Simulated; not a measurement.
```yaml
crystal:
  periodic: [false, false, false]
  atoms:
    - {symbol: C, position_ang: [6.623098, -0.259296, 0.093955]}
    - {symbol: C, position_ang: [5.446860, -0.213357, 0.077893]}
    - {symbol: C, position_ang: [4.077234, -0.159625, 0.058279]}
    - {symbol: C, position_ang: [3.406216, 0.744502, 0.823380]}
    - {symbol: C, position_ang: [2.068311, 0.796908, 0.804346]}
    - {symbol: C, position_ang: [1.349076, -0.053881, 0.020606]}
    - {symbol: C, position_ang: [-0.019002, -0.000117, 0.000811]}
    - {symbol: C, position_ang: [-1.200715, 0.046805, -0.016371]}
    - {symbol: C, position_ang: [-2.570760, 0.100595, -0.036749]}
    - {symbol: C, position_ang: [-3.219327, 0.900540, -0.927068]}
    - {symbol: C, position_ang: [-4.562161, 0.949604, -0.943286]}
    - {symbol: C, position_ang: [-5.281555, 0.208102, -0.076680]}
    - {symbol: C, position_ang: [-4.648893, -0.587533, 0.809358]}
    - {symbol: C, position_ang: [-3.306452, -0.643486, 0.834017]}
    - {symbol: C, position_ang: [2.021702, -0.958266, -0.744271]}
    - {symbol: C, position_ang: [3.359601, -1.010738, -0.725066]}
    - {symbol: H, position_ang: [7.659840, -0.300362, 0.107717]}
    - {symbol: H, position_ang: [3.955319, 1.407375, 1.434378]}
    - {symbol: H, position_ang: [1.555761, 1.501741, 1.399862]}
    - {symbol: H, position_ang: [-2.652445, 1.479307, -1.603933]}
    - {symbol: H, position_ang: [-5.053550, 1.573861, -1.640065]}
    - {symbol: H, position_ang: [-6.337211, 0.249381, -0.092691]}
    - {symbol: H, position_ang: [-5.208496, -1.170164, 1.490569]}
    - {symbol: H, position_ang: [-2.807367, -1.264752, 1.526414]}
    - {symbol: H, position_ang: [1.472702, -1.621430, -1.354968]}
    - {symbol: H, position_ang: [3.872233, -1.715703, -1.320435]}
basis:
  gaussian: {orbitals: cc-pVTZ-DK, fitting: {mean_field: def2-universal-jkfit}}
magnetization: {spin_polarized: true, initial_magnetization: 2}
hamiltonian: {xc: {name: PBE0}, dispersion: d4}
scf: {lower_state_search: off}
output: {forces: true}
```

```sh
$ dft run in.yaml --threads 2 --pin off --events-out ev --progress --plain --max-ram 22528MiB --backend cuda --devices 0, --max-vram 18GiB
```

Shortened log:

```
Functional definition: PBE0
1380 factors; integrals over basis functions are off by at most 8.8e-1 eV
mean field evaluation 1: about -16720.2497 eV, gradient 6.3e1 eV
mean field evaluation 2: about -16720.3882 eV, gradient 6.2e1 eV
mean field evaluation 4: about -16738.7594 eV, gradient 7.2e0 eV
mean field evaluation 8: about -16739.0206 eV, gradient 5.2e-1 eV
mean field evaluation 16: about -16739.0233 eV, gradient 5.5e-3 eV
mean field -16739.02333978 eV, -615.1477616194 hartree, gradient 8.9e-6 eV, S^2 2.019957; 0 other end points of the search recorded, 0 dependent functions left out
reference -16739.02338556 eV, -615.1477633018 hartree; 54, 52 occupied and 566, 568 virtual orbitals, 1380 factors
Total energy: -16739.78142314 eV, -615.1756206690 hartree
Relativity: scalar
Atom 0 at     6.623098    -0.259296     0.093955 Å, force     3.891505    -0.152911     0.053049 eV/Å
Atom 1 at     5.446860    -0.213357     0.077893 Å, force    -4.489403     0.176968    -0.064174 eV/Å
Atom 2 at     4.077234    -0.159625     0.058279 Å, force     4.114680    -0.163496     0.064244 eV/Å
Atom 3 at     3.406216     0.744502     0.823380 Å, force    -2.107682     2.308997     1.927926 eV/Å
Atom 4 at     2.068311     0.796908     0.804346 Å, force     2.226755     2.122514     1.982598 eV/Å
Atom 5 at     1.349076    -0.053881     0.020606 Å, force    -4.105594     0.164253    -0.062388 eV/Å
Atom 6 at    -0.019002    -0.000117     0.000811 Å, force     4.429444    -0.174932     0.065302 eV/Å
Atom 7 at    -1.200715     0.046805    -0.016371 Å, force    -2.531750     0.097924    -0.036923 eV/Å
Atom 8 at    -2.570760     0.100595    -0.036749 Å, force    -0.056913     0.011557     0.005221 eV/Å
Atom 9 at    -3.219327     0.900540    -0.927068 Å, force     0.637127     0.556265    -0.666637 eV/Å
Atom 10 at    -4.562161     0.949604    -0.943286 Å, force    -0.612388     0.709820    -0.783249 eV/Å
Atom 11 at    -5.281555     0.208102    -0.076680 Å, force    -1.192259     0.041073    -0.022939 eV/Å
Atom 12 at    -4.648893    -0.587533     0.809358 Å, force    -0.689665    -0.647252     0.773670 eV/Å
Atom 13 at    -3.306452    -0.643486     0.834017 Å, force     0.570616    -0.617732     0.673769 eV/Å
Atom 14 at     2.021702    -0.958266    -0.744271 Å, force     2.108696    -2.296524    -1.915705 eV/Å
Atom 15 at     3.359601    -1.010738    -0.725066 Å, force    -2.226997    -2.136802    -1.994827 eV/Å
Atom 16 at     7.659840    -0.300362     0.107717 Å, force     1.060144    -0.041142     0.015090 eV/Å
Atom 17 at     3.955319     1.407375     1.434378 Å, force     0.480324     0.677222     0.618537 eV/Å
Atom 18 at     1.555761     1.501741     1.399862 Å, force    -0.445019     0.714214     0.609445 eV/Å
Atom 19 at    -2.652445     1.479307    -1.603933 Å, force     0.555643     0.579424    -0.675365 eV/Å
Atom 20 at    -5.053550     1.573861    -1.640065 Å, force    -0.482800     0.615647    -0.685052 eV/Å
Atom 21 at    -6.337211     0.249381    -0.092691 Å, force    -1.035322     0.041343    -0.015051 eV/Å
Atom 22 at    -5.208496    -1.170164     1.490569 Å, force    -0.549660    -0.575380     0.669479 eV/Å
Atom 23 at    -2.807367    -1.264752     1.526414 Å, force     0.488131    -0.619559     0.691774 eV/Å
Atom 24 at     1.472702    -1.621430    -1.354968 Å, force    -0.481568    -0.679646    -0.621166 eV/Å
Atom 25 at     3.872233    -1.715703    -1.320435 Å, force     0.443955    -0.711846    -0.606629 eV/Å
Dipole moment:    -0.292475     0.011328    -0.004536 e Å
Checks for a lower state left out: stability, starts, cluster_reference, orbital_swaps, neighbouring_geometries, increment
```

It took 8.5 s on 2 threads of AMD EPYC 7R13 on a shared host and a share (18 GiB) of an NVIDIA H100 80GB HBM3, peak host memory 1.3 GiB.

DK, ANO-RCC and x2c sets are all-electron and run with scalar relativity unless a key says otherwise.
